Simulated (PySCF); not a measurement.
Highest occupied level (eV) of eight silicon and germanium compounds: PBE beside HF, computed with PySCF for isolated molecules in the bases named; differences from unrounded values. The eight are the first of their class met in an unordered collection, after screening for sound electronic states; none was chosen by its value. Each molecule has one DFT geometry for both levels.

| molecule | basis | HF |
|---|---|---|
| C2H7FSi3, SMILES F[SiH2]C#C[SiH2][SiH3] | def2-TZVP | -10.56 |
| CH6O3Si2, SMILES O=CO[SiH2][SiH2]O | def2-TZVP | -10.93 |
| CH₆Cl₂OSi₂, SMILES C[Si](Cl)(Cl)[SiH2]O | def2-TZVP | -10.77 |
| Si(H)2(Br)(OEt) (C₂H₇BrOSi), SMILES Br[SiH2]OCC | def2-TZVP | -11.32 |
| C₂H₅ClFNSi, SMILES N[Si@H](Cl)/C=C/F | def2-TZVP | -10.66 |
| C2H7F2NSi, SMILES FC(C[SiH2]N)F | def2-TZVP | -10.85 |
| C₃H₄ClNSi, SMILES Cl[Si@H]1C=CC=N1 | def2-TZVP | -10.26 |
| C₃H₉GeN, SMILES [CH3][GeH]1[CH2]N[CH2]1 | def2-TZVP | -9.76 |

Q: Estimate the PBE values and say how PBE differs from HF over the set. (The exact figures need the calculation; the answer reports its results.)

A: 
| molecule | PBE | difference |
|---|---|---|
| C2H7FSi3, SMILES F[SiH2]C#C[SiH2][SiH3] | -6.98 | 3.58 |
| CH6O3Si2, SMILES O=CO[SiH2][SiH2]O | -6.69 | 4.25 |
| CH₆Cl₂OSi₂, SMILES C[Si](Cl)(Cl)[SiH2]O | -6.62 | 4.15 |
| Si(H)2(Br)(OEt) (C₂H₇BrOSi), SMILES Br[SiH2]OCC | -6.95 | 4.36 |
| C₂H₅ClFNSi, SMILES N[Si@H](Cl)/C=C/F | -6.52 | 4.14 |
| C2H7F2NSi, SMILES FC(C[SiH2]N)F | -5.97 | 4.87 |
| C₃H₄ClNSi, SMILES Cl[Si@H]1C=CC=N1 | -6.21 | 4.05 |
| C₃H₉GeN, SMILES [CH3][GeH]1[CH2]N[CH2]1 | -4.83 | 4.93 |
PBE lies below HF in 0 and above it in 8 of the eight; the mean signed difference is 4.29 and the largest 4.93 eV.
